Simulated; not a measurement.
Species: Ho4+. Configuration: [Xe] 4f9 (the NIST ground configuration).

All-electron calculation, scalar-relativistic Kohn-Sham, LDA (Slater exchange, Perdew-Wang correlation), spin-polarised, spherical densities, point nucleus; open shells are filled with parallel spins first (spin-orbit coupling, left out, can overturn this in heavy ions). Program: a radial shooting solver on a logarithmic mesh with Libxc functionals.

Energy parts (eV):
| part | energy |
|---|---|
| total | -343003.25 |
| kinetic | 370922.61 |
| electron-nucleus | -837470.31 |
| Hartree | 130630.99 |
| exchange-correlation | -7086.53 |

Orbitals (lengths in bohr, moments of r in powers of bohr; r(max) is where P^2 peaks):
orbital  occ.  eigenvalue (eV)   r(max)      <r^2>      <r^4>   <1/r>
1s down     1        -55504.00  0.01312  0.0005888  9.271e-07   76.01
1s up       1        -55503.99  0.01312  0.0005888  9.271e-07   76.01
2s up       1        -9330.792  0.07467   0.009180  0.0001450   17.68
2s down     1        -9330.688  0.07467   0.009180  0.0001450   17.68
2p up       3        -8275.532  0.06062   0.007446  0.0001096   16.38
2p down     3        -8275.456  0.06062   0.007446  0.0001096   16.38
3s up       1        -2128.488   0.2115    0.06054   0.005524   6.506
3s down     1        -2126.142   0.2114    0.06047   0.005510   6.511
3p up       3        -1806.067   0.2079    0.06086   0.005819   6.090
3p down     3        -1803.735   0.2078    0.06077   0.005801   6.095
3d up       5        -1395.893   0.1696    0.05083   0.004583   5.777
3d down     5        -1394.074   0.1695    0.05073   0.004562   5.781
4s up       1        -466.0758   0.4835     0.3028     0.1332   2.758
4s down     1        -461.3226   0.4834     0.3030     0.1335   2.757
4p up       3        -359.5763   0.5049     0.3421     0.1748   2.529
4p down     3        -354.9124   0.5049     0.3426     0.1755   2.527
4d up       5        -215.6477   0.5215     0.4059     0.2668   2.240
4d down     5        -211.1153   0.5215     0.4077     0.2701   2.235
5s up       1         -98.4623    1.107      1.664      4.024   1.093
5s down     1         -96.3785    1.114      1.696      4.187   1.081
5p up       3         -71.3863    1.243      2.193      7.151  0.9389
5p down     3         -69.8253    1.255      2.246      7.515  0.9254
4f up       7         -57.7288   0.5125     0.6853      1.104   1.730
4f down     2         -53.6214   0.5146     0.7232      1.269   1.706

The highest occupied level is 4f down at -53.621 eV. Summed over all electrons, <r^2> = 30.71 bohr^2, which gives a Langevin (diamagnetic) susceptibility term of -24.3 x 10^-6 cm^3/mol. Spin moment in Bohr magnetons: 5. The density falls to 0.001 e/bohr^3 at r = 3.00 bohr.

Cost: the calculation behind this took 0.29 s (wall time) on one thread (processor not recorded).
